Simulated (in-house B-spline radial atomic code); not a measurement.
Whole-atom quantities along the 45-electron series, configuration [Kr] 4d9. Computed with an all-electron radial atomic-structure program (B-spline basis): non-relativistic Hartree-Fock, average of the configuration, point nuclei.

This level leaves out relativity, spin-orbit splitting included, which matters for heavy ions.

```
  ion   Z  E/Z² (Eh)  Σ<r²> (bohr²)  n(0)/Z³ (bohr⁻³)  Lamb diamagnetic shielding (ppm)  repulsion over attraction
Hg35+  80    -2.7709         3.7826           0.71818                           8816.93                    0.10745
Tl36+  81          ?              ?                 ?                                 ?                          ?
Pb37+  82    -2.7872         3.5246           0.71884                            9067.9                    0.10522
Bi38+  83          ?              ?                 ?                                 ?                          ?
Po39+  84          ?              ?                 ?                                 ?                          ?
At40+  85    -2.8105         3.1854           0.71979                           9444.31                    0.10202
Rn41+  86    -2.8179         3.0833            0.7201                           9569.77                    0.10099
Fr42+  87    -2.8252         2.9862           0.72039                           9695.22                   0.099987
Ra43+  88    -2.8323         2.8936           0.72068                           9820.67                   0.098999
Ac44+  89    -2.8393         2.8054           0.72097                           9946.12                   0.098029
Th45+  90    -2.8462         2.7212           0.72125                           10071.6                   0.097076
Pa46+  91    -2.8529         2.6408           0.72153                             10197                   0.096141
 U47+  92    -2.8595         2.5639            0.7218                           10322.4                   0.095223
```

(1) Fill in the row of Tl36+.

(2) Fill in the row of Bi38+.

(3) Fill in the row of Po39+.

(4) With what power of Z does the column «Σ<r²> (bohr²)» change over this range?

Results:

(1) E/Z² (Eh): -2.7791; Σ<r²> (bohr²): 3.6501; n(0)/Z³ (bohr⁻³): 0.71851; Lamb diamagnetic shielding (ppm): 8942.42; repulsion over attraction: 0.10633.

(2) E/Z² (Eh): -2.7951; Σ<r²> (bohr²): 3.4056; n(0)/Z³ (bohr⁻³): 0.71917; Lamb diamagnetic shielding (ppm): 9193.37; repulsion over attraction: 0.10413.

(3) E/Z² (Eh): -2.8029; Σ<r²> (bohr²): 3.2927; n(0)/Z³ (bohr⁻³): 0.71948; Lamb diamagnetic shielding (ppm): 9318.84; repulsion over attraction: 0.10307.

(4) A fit of the logarithm of its size against log Z from Z = 80 to 92 has slope -2.78. Unscreened non-relativistic hydrogenic orbitals would give -2.

Time and hardware: 13 timed runs behind this needed 0.04 to 0.07 s of wall time each (median 0.07 s), on one thread (processor not recorded).
